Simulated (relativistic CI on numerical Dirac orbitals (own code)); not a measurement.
**Radial parameters of Sg XXXIII**

These numbers are calculated, not measured: Dirac-Coulomb-Breit CI, separate exchange-only KLI orbitals for each configuration, model QED, unscaled Slater integrals (own radial code, finite nucleus).

Slater integrals F^k, G^k are unscaled and averaged over j, outside the closed core [Kr] 4d10 4f14; ζ comes from projecting the Hamiltonian with its Breit term on Σ l·s of the shell.

- 5s2 5p6 5d6: F^2(5d,5d) = 177010, F^4(5d,5d) = 122640, ζ(5d) = 87553 cm⁻¹; <r>(5d) = 0.5865, <r^2>(5d) = 0.3869 (bohr units).
- 5s2 5p6 5d5 5f: F^2(5d,5d) = 177040, F^4(5d,5d) = 122650, ζ(5d) = 87763, F^2(5d,5f) = 168420, F^4(5d,5f) = 115430, G^1(5d,5f) = 208000, G^3(5d,5f) = 134220, G^5(5d,5f) = 98441, ζ(5f) = 15323 cm⁻¹; <r>(5d) = 0.5863, <r^2>(5d) = 0.3867, <r>(5f) = 0.6255, <r^2>(5f) = 0.4435 (bohr units).
- 5s2 5p5 5d7: ζ(5p) = 888330, F^2(5d,5d) = 177090, F^4(5d,5d) = 122690, F^2(5p,5d) = 182500, G^1(5p,5d) = 224380, G^3(5p,5d) = 143660, ζ(5d) = 87889 cm⁻¹; <r>(5p) = 0.5367, <r^2>(5p) = 0.3232, <r>(5d) = 0.5862, <r^2>(5d) = 0.3865 (bohr units).

Question: Give the Racah parameters of the d shell in 5s2 5p6 5d6.

Answer: B = F²/49 − 5F⁴/441 = 2222 cm⁻¹ and C = 35F⁴/441 = 9733 cm⁻¹.

Averages of the first 10 configurations, taken without configuration mixing, which lowers the lowest level and can move excited configurations by several eV; other configurations of the list can lie among them:

```csv
Configuration,Parity,States,Average energy above the lowest level (eV)
5s2 5p6 5d6,even,210,47.0
5s2 5p6 5d5 5f,odd,3528,244.6
5s2 5p5 5d7,odd,720,273.0
5s2 5p4 5d8,even,675,501.5
5s2 5p6 5d5 6s,even,504,272.5
5s2 5p6 5d5 5g,even,4536,428.9
5s 5p6 5d7,even,240,486.8
5s2 5p6 5d4 5f 6s,odd,5880,471.4
5s2 5p6 5d5 6p,odd,1512,363.6
5s2 5p6 5d4 6s2,even,210,502.0
```

The calculation behind this took 2.5 s of wall time on one thread (processor not recorded).
